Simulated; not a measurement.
Species: the astatine ion At3+. Configuration: [Xe] 4f14 5d10 6s1.5 6p2 7s0.5 (fractional occupations, a model configuration). Method: Dirac Kohn-Sham, PBE, spin-unpolarised, spherical densities, point nucleus; open shells are shared between the two j in proportion to 2j + 1; computed with a radial shooting solver on a logarithmic mesh with Libxc functionals.

Normalised radial functions P(r) = r R(r) (large component), r in bohr:

```
   r/bohr * 6p1/2, o 6p3/2, + 6d3/2 (the largest magnitude, 0.82, reaches the edge; | marks zero, & curves that meet)
 0.001292                             &
 0.001517                             &
  0.00178                             &
 0.002089                             &
 0.002432                             &
 0.002854                             &*
 0.003349                             &*
 0.003898                             &*
 0.004575                             &*
 0.005369                             +&
  0.00625                             +&
 0.007334                             +o*
 0.008607                             +o*
   0.0101                             +o*
  0.01176                             + o*
   0.0138                             + o*
  0.01619                             +  o*
  0.01885                             +  o*
  0.02212                             |+  &
  0.02596                             |+  o*
  0.03022                             |+  o*
  0.03547                             |+  &
  0.04162                             | +*o
  0.04884                             | &o
  0.05686                             |*o+
  0.06672                            *o   +
   0.0783                         * o |   +
  0.09115                        *o   |   +
    0.107                       *o    |   +
   0.1255                       &     |  +
   0.1461                        o*   | +
   0.1715                          o *+
   0.2013                           + |o  *
   0.2362                        +    |    o *
   0.2749                       +     |       o*
   0.3226                       +     |       *o
   0.3786                         +   |   * o
   0.4408                           & |o
   0.5173                    *   o    | +
    0.607                * o          |     +
   0.7067               *o            |        +
   0.8293                 o  *        |         +
   0.9732                       o    *|        +
    1.142                             |  o +   *
    1.329                             +           o     *
     1.56                       +     |                   o   *
    1.831                +            |                        o *
    2.131           +                 |                         &
    2.501        +                    |                    * o
    2.935        +                    |              *  o
    3.417          +                  |         * o
     4.01              +              |    * o
    4.706                  +          | * o
    5.522                       +     |&
    6.429                          +  &
    7.544                            +&
    8.853                             &
    10.31                             &
     12.1                             &
```

6p1/2: eigenvalue -37.293 eV, 4 radial nodes at r = 0.0596, 0.176, 0.416, 0.990 bohr, <r> = 2.08 bohr, 90 % of the charge inside 2.98 bohr. 6p3/2: eigenvalue -32.892 eV, 4 radial nodes at r = 0.0687, 0.194, 0.456, 1.09 bohr, <r> = 2.29 bohr, 90 % of the charge inside 3.27 bohr. 6d3/2 (empty): eigenvalue -18.919 eV, 3 radial nodes at r = 0.170, 0.472, 1.33 bohr, <r> = 3.14 bohr, 90 % of the charge inside 4.55 bohr.

The calculation behind this needed 0.3 s on one thread of Arm Neoverse N1. The host was shared with other jobs, which can slow a run.
